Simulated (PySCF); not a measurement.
A run, input to output

The script drives PySCF SCF with an in-house response code with single-precision fitted integrals, so total energies wander by about 1e-6 Eh between cycles (the fitting error itself is about 1e-3 Eh and cancels in differences); atoms count from 0. Kgrid is the grid level of the response kernel; vcut the energy (Eh) above which virtual orbitals leave the response; delta the states run by ΔSCF (the anion only where the lumo is low enough to bind); pop asks for populations, which are stored and not printed; grid is the SCF grid level (2 if not given).

The gap is small, so a closed-shell solution may not be the true ground state; the numbers describe that solution. Spin-orbit coupling is left out, which matters for the heavier atoms here. The basis has no diffuse functions, so the polarisability comes out too low.

Job and coordinates (Å):

```
{"job": {"kind": "uv", "basis": "def2-SVP", "grid": 1, "kgrid": 0, "vcut": null, "nstates": 6, "ntriplets": 2, "tda": false, "delta": ["ip_vertical"], "pop": true, "xc": "PBE"}, "charge": 0, "multiplicity": 1}
Ge    -0.067434     0.347105    -3.055115
Si    -1.650591     1.436684    -1.659098
Ge    -3.825722     0.872325    -2.388500
Si    -3.685481    -1.416180    -1.461667
Ge    -1.815284    -2.574650    -0.352846
Si     0.106808    -1.427651    -1.318056
Ge     4.207080     0.868400    -2.446638
Si     1.914048     1.543195    -2.411267
Ge     1.957121    -1.707732     0.274193
Si     3.765686    -1.274775    -1.322970
Ge     6.693979     0.868262     1.111372
Si     4.931230     1.718849    -0.339300
Ge     5.682963    -2.693521    -1.729696
Si     6.957070    -1.064040    -0.400234
Si    -5.053191     1.774053    -0.543408
Ge    -6.710823     0.994521     1.058234
Si    -7.021054    -0.990717    -0.367669
Ge    -5.780248    -2.614941    -1.717191
C     -1.239036     2.780264    -0.345731
H     -0.279169     2.604281     0.133343
H     -1.991126     2.832589     0.437164
H     -1.193296     3.755310    -0.823858
C     -1.725903    -1.077310     1.044930
H     -0.799329    -1.165472     1.610908
H     -2.530088    -1.174162     1.769689
H     -1.770957    -0.057790     0.645047
C      1.664975     3.446051    -2.476681
H      0.767801     3.717197    -3.027872
H      2.510396     3.921576    -2.966475
H      1.582875     3.866219    -1.479298
C      1.785831     0.269665     0.794902
H      1.723146     0.971476    -0.043364
H      2.634464     0.574587     1.405590
H      0.900358     0.420641     1.410593
C      5.345933    -0.309938     2.119793
H      4.775969     0.284239     2.832209
H      5.880640    -1.059155     2.702337
H      4.631193    -0.844635     1.488941
C      4.195424     3.383076     0.277427
H      4.777315     3.798304     1.096991
H      3.176158     3.256145     0.631005
H      4.182226     4.115804    -0.524292
C      5.345139    -3.803697    -0.037314
H      4.874194    -3.255309     0.777602
H      6.266634    -4.237238     0.346574
H      4.687053    -4.635027    -0.283867
C      8.610998    -1.904649     0.092782
H      8.643246    -2.948040    -0.209211
H      8.766911    -1.860660     1.167776
H      9.444607    -1.395463    -0.383582
C     -4.833466     3.681990    -0.498218
H     -4.652983     4.042991     0.510961
H     -5.753538     4.142330    -0.848076
H     -4.026800     4.036113    -1.133990
C     -5.267014    -0.137231     1.983370
H     -4.646074    -0.726573     1.305264
H     -5.735739    -0.833451     2.678174
H     -4.599965     0.487590     2.575828
C     -8.601137    -1.869439     0.279312
H     -8.648441    -1.834464     1.365339
H     -8.641876    -2.912516    -0.024171
H     -9.489617    -1.376288    -0.106803
C     -5.396974    -3.723124    -0.033777
H     -4.620069    -4.450706    -0.264255
H     -6.271457    -4.283686     0.289928
H     -5.049319    -3.141153     0.817737
```

Command:

```bash
OMP_NUM_THREADS=4 python large_run.py task.json out
```

Task: What does the program print?

Result: 
```
start: PBE on a coarse grid of 251924 points
cycle   1  E = -21768.3697923773  dE = -3.907e+00  |g| = 1.841e+00  |ddm| = 9.010e+00
cycle   2  E = -21763.9958998377  dE =  4.374e+00  |g| = 3.783e+00  |ddm| = 6.316e+00
cycle   3  E = -21765.9897648089  dE = -1.994e+00  |g| = 2.559e+00  |ddm| = 7.799e+00
cycle   4  E = -21768.9265493002  dE = -2.937e+00  |g| = 6.108e-01  |ddm| = 4.883e+00
cycle   5  E = -21768.8516093233  dE =  7.494e-02  |g| = 7.018e-01  |ddm| = 2.423e+00
cycle   6  E = -21769.0517210842  dE = -2.001e-01  |g| = 2.442e-01  |ddm| = 1.589e+00
cycle   7  E = -21769.0676773280  dE = -1.596e-02  |g| = 1.361e-01  |ddm| = 7.428e-01
cycle   8  E = -21769.0721759031  dE = -4.499e-03  |g| = 9.571e-02  |ddm| = 4.751e-01
cycle   9  E = -21769.0760297764  dE = -3.854e-03  |g| = 3.031e-02  |ddm| = 2.433e-01
cycle  10  E = -21769.0763759105  dE = -3.461e-04  |g| = 1.345e-02  |ddm| = 8.295e-02
cycle  11  E = -21769.0764353118  dE = -5.940e-05  |g| = 6.488e-03  |ddm| = 3.681e-02
final grid: 251924 points
cycle  12  E = -21769.0760673981  dE =  3.679e-04  |g| = 2.897e-02  |ddm| = 7.163e-02
cycle  13  E = -21769.0677351129  dE =  8.332e-03  |g| = 1.356e-01  |ddm| = 3.374e-01
cycle  14  E = -21769.0764133829  dE = -8.678e-03  |g| = 9.671e-03  |ddm| = 2.841e-01
cycle  15  E = -21769.0764471621  dE = -3.378e-05  |g| = 2.356e-03  |ddm| = 2.406e-02
cycle  16  E = -21769.0764520267  dE = -4.865e-06  |g| = 1.232e-03  |ddm| = 7.238e-03
cycle  17  E = -21769.0764462728  dE =  5.754e-06  |g| = 7.574e-04  |ddm| = 3.857e-03
cycle  18  E = -21769.0764470467  dE = -7.739e-07  |g| = 2.423e-04  |ddm| = 1.933e-03
cycle  19  E = -21769.0764549771  dE = -7.930e-06  |g| = 1.017e-04  |ddm| = 6.369e-04
cycle  20  E = -21769.0764527740  dE =  2.203e-06  |g| = 3.214e-05  |ddm| = 2.484e-04
converged SCF energy = -21769.0764527740
Vertical ionisation energy (delta-SCF) = 5.7848 eV   <S^2> = 0.759

Static polarisability (au): isotropic 1040.470, principal 592.434 759.751 1769.227

Singlet excitations
state   eV       nm        f      main configurations
  1   0.6623   1872.0   0.00048   H->L 0.98
  2   0.8384   1478.8   0.00680   H-1->L 0.83, H->L+1 0.09
  3   0.8724   1421.2   0.00059   H-2->L 0.91
  4   0.9511   1303.6   0.01269   H->L+1 0.55, H->L+2 0.37
  5   1.0091   1228.7   0.01172   H->L+2 0.39, H-3->L 0.38, H->L+1 0.14
  6   1.0301   1203.6   0.00492   H-3->L 0.43, H-4->L 0.26, H->L+2 0.16

Triplet excitations (Tamm-Dancoff, eV): 0.5366 0.6544
```

Task: Roughly how long does this take on 4 threads of Arm Neoverse V2 (shared host), and how large is the basis?

Result: About 97 s of wall time, peak memory 3 GiB; 798 basis functions and 1965 fitting functions.
